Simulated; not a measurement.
Reactions of `[CH3][GaH][F]`.

Computed with an electronic-structure code on PBE0-D4/def2-TZVP structures; ΔE is electronic, products minus reactants. CCSD(T)/CBS adds triple-zeta CCSD(T) − MP2 to the extrapolated MP2 energy (def2 sets, frozen cores). This one scheme is used for every species, atoms too. Open shells (•) are unrestricted, without spin–orbit coupling. Spin–orbit coupling would lower the free atoms: a little for C, F; clearly for Ga. For Br, Ga outer-core shells are correlated without core-valence functions, so the limit isn't a true one: a few kJ/mol of doubt a bond, and 10 to 20 or more in all where bonds break to atoms. Scalar relativity is left out up to krypton. Each species was taken in one conformer, which may not be the lowest.

Order these by ΔE at CCSD(T)/CBS, lowest first. (Estimate.)
A. `[CH3][GaH][F]` → `[CH2]` (triplet) + `[F][GaH2]`
B. `[CH3][GaH][F]` + `NBCl` → `CNBCl` + `[F][GaH2]`
C. `[CH3][GaH][F]` + HCl → `[F][GaH][Cl]` + CH₄
D. `[CH3][GaH][F]` → C• + F• + Ga• + 4 H•
E. `[CH3][GaH][F]` + `CBB(C)[SiH3]` → `C[BH][GaH][CH3]` + `CB(F)[SiH3]`
F. `[CH3][GaH][F]` + HBr → `[F][GaH][Br]` + CH₄
G. `[CH3][GaH][F]` → `[CH3]`• + `[F][GaH]`•
H. `[CH3][GaH][F]` + `NCF` → `[CH3][GaH][NH]CF` + H–F

F (-32.4 kcal/mol), C (-29.7 kcal/mol), E (-5.0 kcal/mol), H (+10.7 kcal/mol), B (+18.1 kcal/mol), G (+83.5 kcal/mol), A (+114.8 kcal/mol), D (+556.3 kcal/mol).

Largest T1 diagnostic: 0.017, for `[F][GaH]`•.

Wall times of runs on species here (2 to 15 atoms): PBE0-D4/def2-TZVP relaxation (18 runs), 0.65 to 78 s each; PBE0-D4/def2-TZVP vibrational analysis (15 runs), 1.2 s to 2.4 min each. They ran on 2 to 4 threads of various AMD EPYC and Arm Neoverse processors (where recorded). Some hosts were shared, so the times are rough. The program was a development build.
